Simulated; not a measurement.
Species: the phosphorus ion P2.5+. Configuration: [Ne] 3s2 3p(up 0.25, down 0.25) (fractional occupations, a model configuration).

Method: non-relativistic Kohn-Sham, PBE, spin-polarised, spherical densities, point nucleus; computed with a radial shooting solver on a logarithmic mesh with Libxc functionals.

Energy parts (eV):
| part | energy |
|---|---|
| total | -9237.970 |
| kinetic | 9226.687 |
| electron-nucleus | -21622.786 |
| Hartree | 3760.649 |
| exchange-correlation | -602.520 |

Orbitals (lengths in bohr, moments of r in powers of bohr; <r^-3> diverges for s and p1/2; r(max) is where P^2 peaks):
orbital  occ.  eigenvalue (eV)  <r^-3>   r(max)
1s          2        -2109.543       -  0.06803
2s          2        -203.7868       -   0.4202
2p          6        -155.3268   63.05   0.3542
3s          2         -39.5799       -    1.499
3p        0.5         -29.7137   5.934    1.639

The highest occupied level is 3p at -29.714 eV. The density falls to 0.001 e/bohr^3 at r = 3.28 bohr.

Cost: the run behind this needed 0.14 s of wall time on one thread (processor not recorded).
